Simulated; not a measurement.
Calculated with an electronic-structure code (gas phase, PBE0-D4/def2-TZVP geometries, no zero-point term in ΔE). CBS: MP2 limit from def2 TZ/QZ plus the TZ coupled-cluster correction, frozen cores. For Ge, Se outer-core shells are correlated without core-valence functions, which leaves a few kJ/mol of doubt a bond. Scalar relativity is left out up to krypton. One conformer a species, not always the lowest.

`O[SiH2][GeH2][SH]` + `C[SeH]` → `C[Se][SiH2]O` + `[SH][GeH3]`  (cleavage of the Si–Ge bond)

| species | CCSD(T)/CBS(def2) energy (Eh) |
| --- | --- |
| `O[SiH2][GeH2][SH]` | -2841.81318 |
| `C[SeH]` | -2441.15625 |
| `C[Se][SiH2]O` | -2806.69023 |
| `[SH][GeH3]` | -2476.30083 |

Question: Work out ΔE.

Answer: ΔE = (-2806.69023) + (-2476.30083) − (-2841.81318) − (-2441.15625) = -0.02163 Eh = -0.59 eV.

Largest T1 diagnostic among the species: 0.012.

Wall times of runs on species here: PBE0-D4/def2-TZVP vibrational analysis (2 runs), 33 to 43 s each. They ran on 2 threads (processor not recorded). Development build of the program.
